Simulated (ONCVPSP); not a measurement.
## Which change was made? (Ra, ONCV)

| Item | Value |
| --- | --- |
| Element | Ra |
| Generator | ONCVPSP 4.0.1 |
| Type | optimised norm-conserving Vanderbilt (ONCV) |
| Functional | PBE |
| Relativity | non-relativistic |
| Frozen core | [Xe] 4f14 5d10 |
| Valence charge | 10 |
| Reference configuration | 6s2 6p6 7s1 (charge +1) |
| Partial waves | 6s+7s: rc 3.35 bohr, ncon 3, nbas 7, qcut 4.4 1/bohr, 2 projectors; 6p: rc 2.10 bohr, ncon 3, nbas 7, qcut 3.4 1/bohr, 1 projector; d scattering state at 0.05 Ha: rc 3.05 bohr, ncon 4, nbas 8, qcut 2.8 1/bohr, 2 projectors, debl 2.9 Ha |
| Local potential | polynomial inside 2.00 bohr (lpopt 5, dvloc0 4 Ha) |
| Core correction | none |

Cutoffs, loose and tight: the cutoffs (Ha) at which the residual kinetic energy of the hardest occupied pseudo-wave falls to 1 and 0.1 mHa per electron. They do not see the model core or the augmentation charge, which bear on the density cutoff. Test errors are all-electron minus pseudo excitation energies from the reference, over the configurations 6s2 6p6 7s2; 6s2 6p6 7s0; 6s2 6p6 7s1.5; 6s2 6p6 6d1 7s0; variants that change the core or the reference have their own tests.

The base gives: outcome: generated; cutoff, loose: 21 Ha; cutoff, tight: 45 Ha; bound ghosts: none; GHOST(+) flags above zero: none; largest test error (meV): +3.9.

After one change the result is: outcome: generated; cutoff, loose: 17 Ha; cutoff, tight: 49 Ha; bound ghosts: none; GHOST(+) flags above zero: s; largest test error (meV): +6.1. Which change was it?
A. p: rc 1.62; local potential polynomial inside 1.62 bohr (lpopt 5, dvloc0 4 Ha)
B. p: rc 2.32
C. p: rc 1.4; local potential polynomial inside 1.40 bohr (lpopt 5, dvloc0 4 Ha)

A. The others give: p: rc 2.32 → outcome: generated; cutoff, loose: 8.2 Ha; cutoff, tight: 31 Ha; bound ghosts: none; GHOST(+) flags above zero: none; largest test error (meV): +3.3 | p: rc 1.4; local potential polynomial inside 1.40 bohr (lpopt 5, dvloc0 4 Ha) → outcome: generated; cutoff, loose: 103 Ha; cutoff, tight: 140 Ha; bound ghosts: s, p; GHOST(+) flags above zero: d; largest test error (meV): +6.2.

Timing: 4 timed runs behind this needed 4.1 to 4.2 s of wall time each, on one thread (processor not recorded).
